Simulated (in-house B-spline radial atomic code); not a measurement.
Ionisation energies along the 13-electron series, configuration [Ne] 3s2 3p1, as differences of self-consistent energies. NIST's values go from ground level to ground level; the uncertainty of those that are theory runs from under 0.1 % in few-electron ions to several per cent in heavy many-electron ones. Computed with a B-spline radial code for spherical atoms: non-relativistic Hartree-Fock, average of the configuration, point nuclei.

This level leaves out relativity, spin-orbit splitting included, which matters for heavy ions.

```tsv
ion	configuration after	ionisation energy (eV)	IE/(q+1)² (eV)	-ε less Coulomb ΔSCF (eV)	tabulated value (eV)	tabulated kind	computed minus tabulated (eV)
Hf59+	[Ne] 3s2	5870.2	1.6306	0.33712	6284	tabulated theory	-414
Ta60+	[Ne] 3s2	6060.5	1.6287	0.33753	6502	tabulated theory	-442
W61+	[Ne] 3s2	6253.8	1.6269	0.33793	6735	semi-empirical	-481
Re62+	[Ne] 3s2	?	?	?	?	tabulated theory	?
Os63+	[Ne] 3s2	6649.4	1.6234	0.3387	7185	tabulated theory	-536
Ir64+	[Ne] 3s2	6851.8	1.6217	0.33907	7421	tabulated theory	-569
Pt65+	[Ne] 3s2	7057.2	1.6201	0.33943	7660	tabulated theory	-603
Au66+	[Ne] 3s2	7265.6	1.6185	0.33978	7910	tabulated theory	-644
Hg67+	[Ne] 3s2	7477.0	1.617	0.34012	8160	tabulated theory	-683
Tl68+	[Ne] 3s2	?	?	?	?	tabulated theory	?
Pb69+	[Ne] 3s2	?	?	?	?	tabulated theory	?
Bi70+	[Ne] 3s2	8129.4	1.6127	0.34109	8950	tabulated theory	-821
Po71+	[Ne] 3s2	8352.9	1.6113	0.3414	9220	tabulated theory	-867
At72+	[Ne] 3s2	8579.5	1.61	0.3417	9500	tabulated theory	-921
Rn73+	[Ne] 3s2	8809.0	1.6087	0.342	9780	tabulated theory	-971
Fr74+	[Ne] 3s2	9041.6	1.6074	0.34228	10070	tabulated theory	-1028
Ra75+	[Ne] 3s2	9277.3	1.6062	0.34256	10360	tabulated theory	-1083
```

Fill in the row of Re62+.

ionisation energy (eV): 6450.1; IE/(q+1)² (eV): 1.6251; -ε less Coulomb ΔSCF (eV): 0.33832; tabulated value (eV): 6952; computed minus tabulated (eV): -502.

Fill in the row of Tl68+.

ionisation energy (eV): 7691.4; IE/(q+1)² (eV): 1.6155; -ε less Coulomb ΔSCF (eV): 0.34045; tabulated value (eV): 8420; computed minus tabulated (eV): -729.

Fill in the row of Pb69+.

ionisation energy (eV): 7908.9; IE/(q+1)² (eV): 1.6141; -ε less Coulomb ΔSCF (eV): 0.34077; tabulated value (eV): 8680; computed minus tabulated (eV): -771.

Cost: 34 timed runs behind this needed 0.02 to 0.07 s of wall time each (median 0.04 s), on one thread (processor not recorded).
